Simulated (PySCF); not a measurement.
Members of one series of related molecules.

All values: wB97X-D/def2-SVPD (PySCF) at GFN2-xTB geometries, gas phase, one conformer each. Core orbitals are frozen in the response; Δα² is half the sum of the squared differences of the principal polarisabilities.

Question: Rank by HOMO–LUMO gap, lowest first.
A. `C=C/C=N/N`
B. `C=C/C=N/NC1CC1`
C. `C=C/C(=N\N)C`

Answer: B (8.54 eV), C (8.70 eV), A (8.91 eV).

Question: Rank by polarisability anisotropy Δα, highest first.
A. `[CH2:1]=[CH:2][C:3]([CH:4]=[CH2:5])=[N:6][NH2:7]` with C1–C2–C3–C4 -138°, C2–C3–C4–C5 8°, C3–N6–N7–H 19° and 158°
B. `[CH2:1]=[CH:2]/[CH:3]=[N:4]/[NH:5][CH2:6][CH3:7]` with C1–C2–C3–N4 -178°, C3–N4–N5–C6 -160°, N4–N5–C6–C7 83°
C. `[CH2:1]=[CH:2]/[CH:3]=[N:4]/[NH:5][CH:6]1[CH2:7][CH2:8]1` with C1–C2–C3–N4 180°, C3–N4–N5–C6 177°, N4–N5–C6–C7 81°
D. `[CH2:1]=[CH:2]/[C:3](=[N:4]\[NH2:5])[C:6]([F:7])([F:8])[F:9]` with C1–C2–C3–N4 178°, C3–N4–N5–H -12° and -169°
E. `[CH2:1]=[CH:2]/[CH:3]=[N:4]/[NH2:5]` with C1–C2–C3–N4 179°, C3–N4–N5–H 17° and 158°

Answer: C (13.74 Å³), B (12.09 Å³), E (9.29 Å³), A (8.24 Å³), D (7.87 Å³).

All values together:

```tsv
SMILES	formula	μ (D)	HOMO (eV)	LUMO (eV)	α (Å³)	Δα (Å³)	electrons	α per electron (Å³)
C=C/C=N/N	C3H6N2	1.99	-7.93	0.98	9.44	9.29	38	0.248
C=C/C=N/NC1CC1	C6H10N2	2.14	-7.46	1.08	15.07	13.74	60	0.251
C=C/C(C)=N\N	C4H8N2	1.80	-7.95	0.75	10.74	7.80	46	0.233
C=CC(C=C)=NN	C5H8N2	2.09	-7.87	0.69	12.48	8.24	52	0.240
C=C/C=N/NCC	C5H10N2	2.05	-7.54	1.06	13.60	12.09	54	0.252
C=C/C(=N\N)C(F)(F)F	C4H5F3N2	4.59	-8.61	0.23	10.95	7.87	70	0.156
```

Conformers: `[CH2:1]=[CH:2]/[CH:3]=[N:4]/[NH2:5]` with C1–C2–C3–N4 179°, C3–N4–N5–H 17° and 158°; `[CH2:1]=[CH:2]/[CH:3]=[N:4]/[NH:5][CH:6]1[CH2:7][CH2:8]1` with C1–C2–C3–N4 180°, C3–N4–N5–C6 177°, N4–N5–C6–C7 81°; `[CH2:1]=[CH:2]/[C:3]([CH3:4])=[N:5]\[NH2:6]` with C1–C2–C3–C4 3°, C3–N5–N6–H -22° and -160°; `[CH2:1]=[CH:2][C:3]([CH:4]=[CH2:5])=[N:6][NH2:7]` with C1–C2–C3–C4 -138°, C2–C3–C4–C5 8°, C3–N6–N7–H 19° and 158°; `[CH2:1]=[CH:2]/[CH:3]=[N:4]/[NH:5][CH2:6][CH3:7]` with C1–C2–C3–N4 -178°, C3–N4–N5–C6 -160°, N4–N5–C6–C7 83°; `[CH2:1]=[CH:2]/[C:3](=[N:4]\[NH2:5])[C:6]([F:7])([F:8])[F:9]` with C1–C2–C3–N4 178°, C3–N4–N5–H -12° and -169°.

How closely does the mean polarisability follow the number of electrons in this set?

The correlation coefficient is 0.45; α per electron runs from 0.156 to 0.252 Å³.

Timing: 6 timed runs behind this (TDDFT wB97X-D/def2-SVPD; inputs of 11 to 18 atoms) took 12 s to 2.1 min of wall time each (median 69 s), on one thread of various Arm Neoverse processors (where recorded). Some hosts were shared with other jobs.
